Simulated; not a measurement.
Reactions of `C=C(C)C(C)=O`.

Program: an electronic-structure code. Geometries: PBE0-D4/def2-TZVP. ΔE: electronic, gas phase. CCSD(T)/CBS is the MP2 limit (def2-TZVPP, def2-QZVPP) plus CCSD(T) − MP2 in def2-TZVPP, frozen cores. This one scheme is used for every species, atoms too. Functionals use def2-TZVPP. B3LYP here is the variant with VWN-RPA as its local correlation; programs differ in this. Open shells (•) are unrestricted, without spin–orbit coupling. Spin–orbit coupling would lower the free atoms: a little for C, O. Bonds to Se are less sure, by a few kJ/mol each and by 10 to 20 or more in all where they break to atoms, as the def2 sets lack core-valence functions. Scalar relativity is left out up to krypton. One conformer a species, not always the lowest.

| reaction | B3LYP-D4 (kJ/mol) | r2SCAN-D4 (kJ/mol) | ωB97M-V (kJ/mol) | MP2/CBS(def2) (kJ/mol) | CCSD(T)/CBS(def2) (kJ/mol) |
| --- | --- | --- | --- | --- | --- |
| `C=C(C)C(C)=O` + `O[SiH](F)[SeH]` → `C[Se][SiH](O)F` + `C=CC(C)=O` | 20 | 25 | 24 | 22 | 22 |
| `C=C(C)C(C)=O` → 5 C• + 8 H• + O• | 5971 | 5989 | 5978 | 6063 | 5954 |
| `C=C(C)C(C)=O` + H₂ → `C=CC(C)=O` + CH₄ | -55 | -51 | -53 | -47 | -52 |
| `C=C(C)C(C)=O` + `BN` → `BNC(=C)C` + `CC=O` | 35 | 38 | 39 | 42 | 40 |
| `C=C(C)C(C)=O` → `C=C(C=O)CC` | 22 | 26 | 24 | 22 | 22 |
| `C=C(C)C(C)=O` + H₂Se → `C=C(C)[SeH]` + `CC=O` | 39 | 43 | 43 | 36 | 40 |
| `C=C(C)C(C)=O` + CH₃OH → `C=C(C)C(=O)OC` + CH₄ | -66 | -72 | -65 | -58 | -58 |
| `C=C(C)C(C)=O` + `O[SiH](O)S` → `CO[SiH](O)S` + `C=C(C)C=O` | 67 | 75 | 75 | 82 | 77 |
| `C=C(C)C(C)=O` + NH₃ → `C=C(C)C(N)=O` + CH₄ | -52 | -55 | -49 | -43 | -40 |
| `C=C(C)C(C)=O` → `C=CC(C)=O` + `[CH2]` (triplet) | 443 | 430 | 454 | 466 | 451 |

Largest T1 diagnostic: 0.014, for `CC=O`.

Wall times of runs on species here (2 to 15 atoms): PBE0-D4/def2-TZVPP single point (20 runs), 0.05 to 4.8 s each on 2 to 4 threads, plus one NVIDIA H100 GPU for one of the runs; CCSD(T)/def2-TZVPP single point (20 runs), 0.1 s to 19 min each on 2 to 4 threads, plus one NVIDIA H100 GPU for one of the runs. They ran on various AMD EPYC, Arm Neoverse and Intel Xeon processors (where recorded). Some hosts and some GPUs were shared, so the times are rough. The program was a development build.
